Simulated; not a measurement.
Candidate structures and what became of them. C4H11Ge, drawn as C[C](C)[CH2][GeH3]. Multiplicity 2 throughout.

Start A:

```xyz
16

C     -0.9892     1.7688    -0.0111
C     -0.6372     0.3312    -0.1391
C     -1.2324    -0.6578     0.7971
C      0.4223    -0.0947    -1.0520
Ge     1.9257    -1.0489    -0.0839
H     -2.0719     1.9144    -0.0447
H     -0.5358     2.3525    -0.8104
H     -0.6450     2.1804     0.9468
H     -0.8744    -1.6666     0.5715
H     -2.3254    -0.6813     0.7132
H     -0.9849    -0.4200     1.8302
H      0.0446    -0.7911    -1.8023
H      0.8821     0.7525    -1.5628
H      1.4479    -2.3043     0.5828
H      3.0917    -1.4436    -0.9517
H      2.4822    -0.1917     1.0159
```
Charge 0, spin multiplicity 2.

Method: B3LYP (VWN5)/def2-TZVP, unrestricted.

|  | start | first stationary point | final structure | point group; torsions C1-C2-C4-Ge5, C1-C2-C3-H9 (°) | ΔE (kcal/mol) |
|---|---|---|---|---|---|
| A | torsions set: C1-C2-C4-Ge5 = 120 deg, C1-C2-C3-H9 = 180 deg | minimum | same bonds | Cs; 81, 165 | 0.0 |
| B | torsions set: C1-C2-C4-Ge5 = 180 deg, C1-C2-C3-H9 = 120 deg | minimum | same bonds | Cs; -95, 160 | 0.4 |
| C | flat 2D drawing taken as the geometry | saddle of order 1 or more (C2v; mode on H; against the end: sorted bond angles differing by up to 9°) | separated C4H6 + GeH3 + H2 (closest contact H···H 6.4 Å) | C1 | 85.5 |
| D | reference geometry (rough xTB geometry) | minimum | same bonds | Cs; 96, -160 | 0.4 |
| E | torsions set: C1-C2-C4-Ge5 = 60 deg, C1-C2-C3-H9 = -60 deg | minimum | same bonds | Cs; 81, -75 | 0.0 |
| F | torsions set: C1-C2-C4-Ge5 = 90 deg, C1-C2-C3-H9 = 180 deg | minimum | same bonds | Cs; 82, 165 | 0.0 |
| G | torsions set: C1-C2-C4-Ge5 = 180 deg, C1-C2-C3-H9 = 180 deg | minimum | same bonds | Cs; -95, 160 | 0.4 |

A symmetric start tends to keep its symmetry and may stop on a saddle point; such points were followed down their imaginary modes. ΔE is the electronic energy of the final structure above the lowest one found. Bonds are judged by distance (1.2 times the sum of covalent radii, 1.32 for bridging hydrogen, 1.5 where pieces are held stiffly; atoms across a flat four-ring of two O, N, S or halogen bridges, and doubly bridged s-block atoms, are not joined). A few starts can't show that the lowest structure is among them.
C: <S²> is 1.78 against 0.75 for a pure state, so the energy is that of a mixture of spin states.
C: Which piece holds the spin is not read from the run.
C: Distances between the pieces and their soft modes are only loosely converged.
